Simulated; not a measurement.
`BOC(F)Br` + HBr → `FC(Br)Br` + `BO` at 400 K and 1 bar (substitution at a C–O bond).

Program: an electronic-structure code. Geometries: PBE0-D4/def2-TZVP. ΔE: electronic, gas phase. CCSD(T)/CBS is the MP2 limit (def2-TZVPP, def2-QZVPP) plus CCSD(T) − MP2 in def2-TZVPP, frozen cores. This one scheme is used for every species. For Br outer-core shells are correlated without core-valence functions, which leaves a few kJ/mol of doubt a bond. Scalar relativity is left out up to krypton. Each species was taken in one conformer, which may not be the lowest.

| species | CCSD(T)/CBS energy (Eh) | H − E (kJ/mol) | S (J/(mol·K)) |
| --- | --- | --- | --- |
| `BOC(F)Br` | -2812.95053 | 149.9 | 356.8 |
| HBr | -2573.91920 | 27.6 | 207.2 |
| `FC(Br)Br` | -5285.06130 | 75.1 | 336.8 |
| `BO` | -101.80414 | 108.2 | 244.0 |

H − E and S are ideal-gas, rigid-rotor, harmonic terms from PBE0-D4/def2-TZVP, for one conformer and one mirror image of each species. 1 Eh = 2625.50 kJ/mol, R = 8.31446 J/(mol·K).

Task: By hand: ΔE, ΔH, ΔS and ΔG.

Result: ΔE = (-5285.06130) + (-101.80414) − (-2812.95053) − (-2573.91920) = 0.00429 Eh = 11.3 kJ/mol. Δ(H − E) = 75.1 + 108.2 − 149.9 − 27.6 = 5.8, so ΔH = 17.1 kJ/mol. ΔS = 336.8 + 244.0 − 356.8 − 207.2 = 16.8 J/(mol·K). ΔG = 17.1 − 400 × (16.8)/1000 = 10.4 kJ/mol.

Task: By hand: the equilibrium constant, and the temperature at which ΔG would vanish if ΔH and ΔS stayed fixed.

Result: log₁₀ K = −ΔG/(RT ln 10) = -1.4. ΔG = 0 at ΔH/ΔS = 1018 K, though so small a ΔS makes that figure unsure.

TΔS isn't small against ΔH here. A doubt of 5 kJ/mol in ΔE shifts log₁₀ K by 0.7 here. Other conformers and mirror images would add mixing entropy, several J/(mol·K) or more a flexible species. Modes under 60 cm⁻¹, often nearly free rotors, make the harmonic entropy too high. These are equilibria of isolated gas molecules and say nothing of rates. Largest T1 diagnostic: 0.014 (customary marks: 0.02 for closed shells, 0.045 for open ones).

Wall-clock times of runs on species here (2 to 8 atoms): PBE0-D4/def2-TZVPP single point (4 runs), 0.5 to 2.1 s each on 2 to 4 threads; MP2/def2-QZVPP single point (2 runs), 12 to 14 s each on 4 threads; CCSD(T)/def2-QZVPP single point (2 runs), 6.5 to 37 s each on 2 threads; PBE0-D4/def2-TZVP vibrational analysis (4 runs), 3.5 to 87 s each on 2 to 4 threads. They ran on various AMD EPYC and Arm Neoverse processors (where recorded). Some hosts were shared, so the times are rough. The program was a development build.
